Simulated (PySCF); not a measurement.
Gas-phase reaction: 2 InF3 + 3 C4H8 (1-butene) → 2 InCH3 + 2 C3H8 + 2 C2HF3

Energies from PySCF, thermal terms from the rigid-rotor harmonic-oscillator model, ideal gas at 1 bar. S°(298 K) at PBE0/def2-TZVP differs from the NASA 1993 table for C4H8 (1-butene) (-15 J/mol/K); whether the harmonic model or the table's entry is off was not settled. † marks an energy on the PBE0/def2-TZVP geometry and frequencies; other levels use their own. MP2 and CCSD(T) freeze the core. All species are closed-shell singlets. B3LYP is the form with VWN-RPA correlation. In: scalar-relativistic def2 core potential, no spin-orbit coupling. InCH3: computed as isolated molecules; such fragments, hydroxides, amides, oligomers or adducts are transient or little studied in the gas. MP2 isn't extrapolated to the basis-set limit; its ΔH°(298 K) is 608.6 kJ in def2-SVP and 577.6 kJ in def2-TZVPP. CCSD(T) isn't extrapolated to the basis-set limit. The harmonic model lacks anharmonicity and excited electronic states, which grow with temperature; levels with a mode under 35 cm⁻¹ are left out. Internal rotation in C4H8 (1-butene), C3H8 is treated as a harmonic vibration of one conformer, which makes the entropy rough.

ΔH° and ΔS° at 298 K: B3LYP/def2-TZVP† 486 kJ, 140 J/K; CCSD(T)/def2-SVP† 525 kJ, 140 J/K; MP2/def2-TZVPP† 578 kJ, 140 J/K; PBE/def2-SVP 371 kJ, 139 J/K.

**Question.** With the heat capacities included, give log10 K (1 bar) at 500, 600, 800, 2000, 2500 K from B3LYP/def2-TZVP†, CCSD(T)/def2-SVP†, MP2/def2-TZVPP†, PBE/def2-SVP.

**Answer.** 
```json
[
 {"T (K)": "500", "B3LYP/def2-TZVP†": "-43.5", "CCSD(T)/def2-SVP†": "-47.5", "MP2/def2-TZVPP†": "-53.1", "PBE/def2-SVP": "-31.6"},
 {"T (K)": "600", "B3LYP/def2-TZVP†": "-35.1", "CCSD(T)/def2-SVP†": "-38.5", "MP2/def2-TZVPP†": "-43.0", "PBE/def2-SVP": "-25.2"},
 {"T (K)": "800", "B3LYP/def2-TZVP†": "-24.6", "CCSD(T)/def2-SVP†": "-27.1", "MP2/def2-TZVPP†": "-30.6", "PBE/def2-SVP": "-17.2"},
 {"T (K)": "2000", "B3LYP/def2-TZVP†": "-6.1", "CCSD(T)/def2-SVP†": "-7.1", "MP2/def2-TZVPP†": "-8.5", "PBE/def2-SVP": "-3.2"},
 {"T (K)": "2500", "B3LYP/def2-TZVP†": "-3.7", "CCSD(T)/def2-SVP†": "-4.5", "MP2/def2-TZVPP†": "-5.6", "PBE/def2-SVP": "-1.4"}
]
```
